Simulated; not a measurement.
Other settings, tried on TcO3(CH3) (CH3O3Tc).

```yaml
crystal:
  periodic: [false, false, false]
  atoms:
    - {symbol: Tc, position_ang: [0.471971, 0.820585, 0.323593]}
    - {symbol: O, position_ang: [0.374899, 0.761506, 1.997237]}
    - {symbol: O, position_ang: [2.042330, 0.689197, -0.251471]}
    - {symbol: O, position_ang: [-0.368500, 2.111231, -0.341109]}
    - {symbol: C, position_ang: [-0.508231, -0.883625, -0.348465]}
    - {symbol: H, position_ang: [-0.002642, -1.762577, 0.077560]}
    - {symbol: H, position_ang: [-0.456074, -0.900599, -1.446948]}
    - {symbol: H, position_ang: [-1.553744, -0.835719, -0.010407]}
basis:
  gaussian: {orbitals: def2-mTZVPP}
magnetization: {spin_polarized: true, initial_magnetization: 0}
hamiltonian: {xc: {name: B97M-V}}
output: {forces: true}
```

```sh
$ dft run in.yaml --threads 4 --pin off --events-out ev --progress --plain --max-ram 3916MiB
```

Shortened log:

```
Functional definition: B97M-V
1137 factors; their error is unknown
mean field evaluation 1: about -9401.7267 eV, gradient 8.9e1 eV
mean field evaluation 2: about -9179.1608 eV, gradient 2.5e2 eV
mean field evaluation 4: about -9425.3943 eV, gradient 2.7e1 eV
mean field evaluation 8: about -9428.4411 eV, gradient 2.7e-1 eV
mean field evaluation 16: about -9428.4343 eV, gradient 3.2e-3 eV
mean field -9428.43434656 eV, -346.4885714138 hartree, gradient 2.6e-5 eV, S^2 0.000000; 0 other end points of the search recorded, 0 dependent functions left out
reference -9428.43444375 eV, -346.4885749854 hartree; 24, 24 occupied and 115, 115 virtual orbitals, 1137 factors
Total energy: -9428.43444375 eV, -346.4885749854 hartree
Atom 0 at     0.471971     0.820585     0.323593 Å, force    -0.427897    -0.744236    -0.293105 eV/Å
Atom 1 at     0.374899     0.761506     1.997237 Å, force    -0.018868     0.029417     0.936855 eV/Å
Atom 2 at     2.042330     0.689197    -0.251471 Å, force     0.892125    -0.011104    -0.288708 eV/Å
Atom 3 at    -0.368500     2.111231    -0.341109 Å, force    -0.422696     0.765144    -0.339572 eV/Å
Atom 4 at    -0.508231    -0.883625    -0.348465 Å, force    -0.178762    -0.310588    -0.122234 eV/Å
Atom 5 at    -0.002642    -1.762577     0.077560 Å, force    -0.220684     0.334810    -0.186126 eV/Å
Atom 6 at    -0.456074    -0.900599    -1.446948 Å, force    -0.037579    -0.017531     0.440032 eV/Å
Atom 7 at    -1.553744    -0.835719    -0.010407 Å, force     0.414361    -0.045911    -0.147142 eV/Å
Dipole moment:    -0.259114    -0.450491    -0.177654 e Å
```

Hardware: 4 threads of Arm Neoverse V2 on a shared host. Wall time 10 s.

In the def2 sets Tc takes a core potential; there is no spin–orbit coupling.
